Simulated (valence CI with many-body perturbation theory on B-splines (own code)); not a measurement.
The numbers below are computed, except where a source is named.
## Ce25+: what the settings do

Level of theory: configuration interaction combined with many-body perturbation theory (CI+MBPT): five valence electrons over a frozen Dirac-Fock core [Ar] 3d10, radial functions for each j: 6 s, 6 p, 5 d, 3 f, 1 g, with the one-electron correlation potential Σ1, the two-electron term Σ2, the three-electron term Σ3, Breit, model QED; selected CI, second order for the rest, scaled by the run's own slope (own B-spline code, finite nucleus).

No measured spectrum was set against this ion. As an estimate, levels hold to about 250 cm⁻¹ or 0.2 % of their energy and the worst to 1 %, as in measured heavy ions of charge 2 to 7; those with d or f electrons hold less well. Among the levels kept, up to 600 cm⁻¹ of a level comes from second order outside the variational space, and about a tenth of that is noise between levels of different J, which matters for small intervals.

The reference run has the lowest level (4s^2 4p1/2^2 4p3/2) J=3/2 and an ionisation energy of 863.522 eV. Its largest variational space holds 10000 state functions.

Levels are named by their leading jj configuration (3d3/2^4 stands for four electrons in 3d with j = 3/2), which in mixed levels can hold well under half, so a name can repeat and another be missing. Letters in brackets count levels of one name in rising energy.

Changed runs:
A. box radius (bohr) 4.408 → 7.38
B. shift of the energy in Σ1 (hartree) 0 → 10
C. lowest core n in screening and Σ2 1 → 4; highest l in the core sums 6 → 5
D. box radius (bohr) 4.408 → 0.74 (bad on purpose)

Excitation energies of the reference run in cm⁻¹, and shifts in cm⁻¹:

| Level | Reference | A | B |
| --- | --- | --- | --- |
| (4s^2 4p1/2 4p3/2^2) J=3/2 | 169836 | -0.2 | +133 |
| (4s^2 4p1/2 4p3/2^2) J=5/2 | 199263 | -0.2 | +140 |
| (4s^2 4p1/2 4p3/2^2) J=1/2 | 236935 | +0.1 | +144 |
| (4s^2 4p3/2^3) J=3/2 | 410263 | -0.1 | +279 |
| (4s 4p1/2^2 4p3/2^2) J=5/2 | 642030 | -0.7 | +82 |
| (4s 4p1/2^2 4p3/2^2) J=3/2 | 714108 | -0.5 | +89 |
| (4s 4p1/2^2 4p3/2^2) J=1/2 | 724213 | -0.4 | +103 |
| (4s^2 4p1/2^2 4d3/2) J=3/2 | 806073 | -0.2 | +71 |
| (4s 4p1/2 4p3/2^3) J=3/2 [a] | 845118 | -0.6 | +191 |
| (4s^2 4p1/2^2 4d5/2) J=5/2 | 864744 | -0.3 | +185 |
| (4s 4p1/2 4p3/2^3) J=5/2 | 878434 | -0.6 | +221 |
| (4s 4p1/2 4p3/2^3) J=1/2 | 917817 | -0.6 | +208 |
| Ionisation energy (eV) | 863.522 | -0.0003 | +0.324 |

Run C: It gave no result: the setting left no core shell for the response of the core. The program said: "need at least one array to concatenate".

Run D: It gave no result. The program said: "need at least one array to concatenate".

Time and hardware: 5 timed runs behind this (2 unconverged or failed) lasted 13 to 42 s of wall time each (median 42 s), on one thread of Arm Neoverse V1. The hosts were shared with other jobs.
